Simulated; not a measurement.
Reactions of CH6OSiTe, SMILES `C[Te][SiH2]O`.

Gas-phase electronic energies from the program, PBE0-D4/def2-TZVP geometries. CBS: MP2 limit from def2 TZ/QZ plus the TZ coupled-cluster correction, frozen cores. Double bonds are as drawn, so ΔE can hold a change between cis and trans. Functionals use def2-TZVPP. B3LYP here is the variant with VWN-RPA as its local correlation; programs differ in this. Elements past krypton have def2 core potentials. For Br, Ga, Sb, Te outer-core shells are correlated without core-valence functions, which leaves a few kJ/mol of doubt a bond. Scalar relativity is left out up to krypton. One conformer a species, not always the lowest.

```json
{"reaction": "`C[Te][SiH2]O` + `C#C[SiH3]` → `C#C[SiH2][Te]C` + `O[SiH3]`", "CCSD/CBS(def2) (kJ/mol)": "-1", "ωB97M-V (kJ/mol)": "1", "B3LYP-D4 (kJ/mol)": "-1"}
{"reaction": "`C[Te][SiH2]O` + `C=CF` → `C=C(F)[Te]C` + `O[SiH3]`", "CCSD/CBS(def2) (kJ/mol)": "94", "ωB97M-V (kJ/mol)": "92", "B3LYP-D4 (kJ/mol)": "90"}
{"reaction": "`C[Te][SiH2]O` + `CB/C=C/Cl` → `O[SiH2]/C=C/Cl` + `CB[Te]C`", "CCSD/CBS(def2) (kJ/mol)": "0", "ωB97M-V (kJ/mol)": "3", "B3LYP-D4 (kJ/mol)": "5"}
{"reaction": "`C[Te][SiH2]O` + `[CH3][Ga]1[CH2][S]1` → `O[SiH2][Ga]1[CH2][S]1` + `C[Te]C`", "CCSD/CBS(def2) (kJ/mol)": "64", "ωB97M-V (kJ/mol)": "66", "B3LYP-D4 (kJ/mol)": "58"}
{"reaction": "`C[Te][SiH2]O` + `CN(C)[SiH](N)F` → `C[Te][SiH](N)F` + `CN(C)[SiH2]O`", "CCSD/CBS(def2) (kJ/mol)": "12", "ωB97M-V (kJ/mol)": "11", "B3LYP-D4 (kJ/mol)": "11"}
{"reaction": "`C[Te][SiH2]O` + `[CH3][SbH][SiH3]` → `C[Te][SiH2][SiH3]` + `[CH3][SbH][OH]`", "CCSD/CBS(def2) (kJ/mol)": "106", "ωB97M-V (kJ/mol)": "108", "B3LYP-D4 (kJ/mol)": "102"}
{"reaction": "`C[Te][SiH2]O` + `O[SiH]([SiH3])Cl` → `CO[SiH]([SiH3])Cl` + `O[SiH2][TeH]`", "CCSD/CBS(def2) (kJ/mol)": "53", "ωB97M-V (kJ/mol)": "47", "B3LYP-D4 (kJ/mol)": "44"}
{"reaction": "`C[Te][SiH2]O` + `CC=N` → `N=C[SiH2]O` + `C[Te]C`", "CCSD/CBS(def2) (kJ/mol)": "71", "ωB97M-V (kJ/mol)": "71", "B3LYP-D4 (kJ/mol)": "73"}
{"reaction": "`C[Te][SiH2]O` + `CC[SiH2]Br` → `O[SiH2][SiH2]Br` + `CC[Te]C`", "CCSD/CBS(def2) (kJ/mol)": "95", "ωB97M-V (kJ/mol)": "100", "B3LYP-D4 (kJ/mol)": "91"}
{"reaction": "`C[Te][SiH2]O` + `F[SiH](S)S` → `CS[SiH](F)S` + `O[SiH2][TeH]`", "CCSD/CBS(def2) (kJ/mol)": "11", "ωB97M-V (kJ/mol)": "6", "B3LYP-D4 (kJ/mol)": "6"}
```

(1) Give the CCSD(T)/CBS values in the same order. (An estimate is asked.)

Largest T1 diagnostic: 0.015, for `O[SiH2][Ga]1[CH2][S]1`.

Results:

(1) The calculation gave: -1, 91, -2, 63, 12, 104, 55, 70, 93, 11 kJ/mol.

Wall-clock times of runs on species here (6 to 15 atoms): PBE0-D4/def2-TZVPP single point (28 runs), 0.85 to 6 s each on 2 to 4 threads, plus one NVIDIA H100 GPU for one of the runs; B97M-V/def2-TZVPP single point (19 runs), 2.4 to 19 s each on 2 to 4 threads; PBE0-D4/def2-TZVP relaxation (28 runs), 4.9 s to 3.9 min each on 2 to 4 threads, plus one NVIDIA H100 GPU for 2 of the runs; CCSD(T)/def2-TZVPP single point (28 runs), 5.5 s to 6.1 min each on 2 to 4 threads, plus one NVIDIA H100 GPU for 2 of the runs. They ran on various AMD EPYC, Arm Neoverse and Intel Xeon processors (where recorded). Some hosts and some GPUs were shared, so the times are rough. The program was a development build.
